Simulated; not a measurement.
`[SiH3]O[AsH2]` + `O[SiH2][SiH3]` → `[SiH3]O[SiH2][SiH3]` + `O[AsH2]` at 400 K and 1 bar (ligand exchange at the Si–O bond).

Isolated molecules relaxed with PBE0-D4/def2-TZVP; ΔE leaves out vibrations. CCSD(T)/CBS adds triple-zeta CCSD(T) − MP2 to the extrapolated MP2 energy (def2 sets, frozen cores). For As outer-core shells are correlated without core-valence functions, which leaves a few kJ/mol of doubt a bond. Scalar relativity is left out up to krypton. One conformer a species, not always the lowest.

```json
{"species": "`[SiH3]O[AsH2]`", "CCSD(T)/CBS energy (Eh)": "-2602.28728", "H − E (kJ/mol)": "145.6", "S (J/(mol·K))": "365.5"}
{"species": "`O[SiH2][SiH3]`", "CCSD(T)/CBS energy (Eh)": "-656.96789", "H − E (kJ/mol)": "175.4", "S (J/(mol·K))": "352.4"}
{"species": "`[SiH3]O[SiH2][SiH3]`", "CCSD(T)/CBS energy (Eh)": "-947.28799", "H − E (kJ/mol)": "227.3", "S (J/(mol·K))": "436.0"}
{"species": "`O[AsH2]`", "CCSD(T)/CBS energy (Eh)": "-2311.97217", "H − E (kJ/mol)": "94.9", "S (J/(mol·K))": "282.5"}
```

H − E and S are ideal-gas, rigid-rotor, harmonic terms from PBE0-D4/def2-TZVP, for one conformer and one mirror image of each species. 1 Eh = 2625.50 kJ/mol, R = 8.31446 J/(mol·K).

By hand: ΔE, ΔH, ΔS and ΔG.

ΔE = (-947.28799) + (-2311.97217) − (-2602.28728) − (-656.96789) = -0.00499 Eh = -13.1 kJ/mol. Δ(H − E) = 227.3 + 94.9 − 145.6 − 175.4 = 1.2, so ΔH = -11.9 kJ/mol. ΔS = 436.0 + 282.5 − 365.5 − 352.4 = 0.6 J/(mol·K). ΔG = -11.9 − 400 × (0.6)/1000 = -12.1 kJ/mol.

By hand: the equilibrium constant, and the temperature at which ΔG would vanish if ΔH and ΔS stayed fixed.

log₁₀ K = −ΔG/(RT ln 10) = 1.6. ΔH and −TΔS have one sign here, so there is no such temperature.

The number of gas molecules stays the same, so ΔS is small and ΔH decides. A doubt of 5 kJ/mol in ΔE shifts log₁₀ K by 0.7 here. Other conformers and mirror images would add mixing entropy, several J/(mol·K) or more a flexible species. Modes under 60 cm⁻¹, often nearly free rotors, make the harmonic entropy too high. These are equilibria of isolated gas molecules and say nothing of rates. Largest T1 diagnostic: 0.012 (customary marks: 0.02 for closed shells, 0.045 for open ones).

ΔS is within the doubt of such terms, so its sign, and with it that verdict, could turn.

Wall-clock times of runs on species here (5 to 12 atoms): PBE0-D4/def2-TZVP relaxation (4 runs), 8 s to 3.1 min each; PBE0-D4/def2-TZVP vibrational analysis (4 runs), 28 s to 2.3 min each. They ran on 2 to 4 threads of AMD EPYC 7R13 or Arm Neoverse V1 (where recorded). Some hosts were shared, and the program was a development build.
